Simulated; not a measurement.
Consider the ligand exchange at the Si–N bond: `CN(C)[Si]N(C)C` + NH₃ → `CN(C)[Si]N` + `CNC`.

Program: an electronic-structure code. Geometries: PBE0-D4/def2-TZVP. ΔE: electronic, gas phase. CCSD(T)/CBS is the MP2 limit (def2-TZVPP, def2-QZVPP) plus CCSD(T) − MP2 in def2-TZVPP, frozen cores. This one scheme is used for every species. DFT in def2-TZVPP. B3LYP here is the variant with VWN-RPA as its local correlation; programs differ in this. Each species was taken in one conformer, which may not be the lowest.

| level | ΔE (kJ/mol) |
| --- | --- |
| PBE-D4 | -4.7 |
| B3LYP | -19.9 |
| CCSD(T)/def2-TZVPP | -4.4 |
| SCS-MP2/def2-QZVPP | -7.0 |

(1) What does CCSD(T)/CBS give? (Estimate.)

Largest T1 diagnostic among the species: 0.013.

Results:

(1) The calculation gave: -5.5 kJ/mol. The listed levels differ from it by 0.8, -14.4, 1.1, -1.5 kJ/mol.

In def2-TZVPP, CCSD(T) changes the Hartree–Fock value by +25.4 kJ/mol (the triples alone add +4.8 kJ/mol) and MP2 changes it by +28.6 kJ/mol. Leaving LDA and LC-ωPBE aside and taking each functional with its dispersion term where it has one, the values, not all of them listed here, spread over 12.4 kJ/mol, from B2PLYP to revPBE-D4. LDA lies +8.9 kJ/mol from PBE without D4.

CCSD(T)/CBS has its own doubt, a few kJ/mol and more with outer-core shells, so smaller differences from it don't rank the levels.

Wall-clock times of runs on species here (4 to 19 atoms): revPBE-D4/def2-TZVPP single point (4 runs), 0.56 to 20 s each on 2 to 4 threads, plus one NVIDIA H100 GPU for one of the runs; PBE0-D4/def2-TZVP vibrational analysis (3 runs), 7.5 s to 3.4 min each on 2 to 4 threads. They ran on AMD EPYC 7R13 or Arm Neoverse V1 (where recorded). Some hosts and some GPUs were shared, and the program was a development build.
